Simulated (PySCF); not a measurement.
Polarisability and C₆ of Mt⁶⁸⁺ (meitnerium, charge +68)

[Kr] 4d5, high-spin 6S determinant. All numbers are calculated (PySCF 2.14, scalar relativity by spin-free X2C-1e, in an even-tempered Gaussian basis (17 s from 12 bohr⁻², ratio 2.5; 14 p from 15 bohr⁻², ratio 2.5; 8 d from 15 bohr⁻², ratio 2.5; 4 f from 67 bohr⁻², ratio 2.7; 3 g from 100 bohr⁻², ratio 2.7)). Coupled (time-dependent) response in atomic units; α is the mean over directions.

| method | mean α (bohr³) | C₆ (like pair) | S(−4) |
| --- | --- | --- | --- |
| PBE0 | 0.004652 | 0.0005692 | 6.321e-06 |

S(−4) is the Cauchy moment in α(ω) = α(0) + S(−4) ω² + …

α(iu) at PBE0:

| u (hartree) | α(iu) (bohr³) |
| --- | --- |
| 0 | 0.004652 |
| 4.00 | 0.004553 |
| 8.00 | 0.004289 |
| 16.0 | 0.003539 |
| 24.0 | 0.002833 |
| 32.0 | 0.002297 |
| 40.0 | 0.001906 |
| 60.0 | 0.001315 |
| 80.0 | 0.0009958 |
| 120 | 0.0006617 |
| 200 | 0.0003798 |

A single London oscillator, α(iu) = α/(1 + u²/ω²), gives C₆ = (3/4) ω α². Matching the computed C₆ needs ω = 4 × 0.0005692 / (3 × 0.004652²) = 35.1 hartree.

For an ion, C₆ is the dispersion term alone; charge-induced terms of lower order in 1/R come first.

Spin-orbit coupling, which splits the p, d and f shells strongly at this Z, is absent. Spin-orbit coupling is strong in this species (close to jj coupling), so the high-spin LS determinant is a model state, not a physical level.
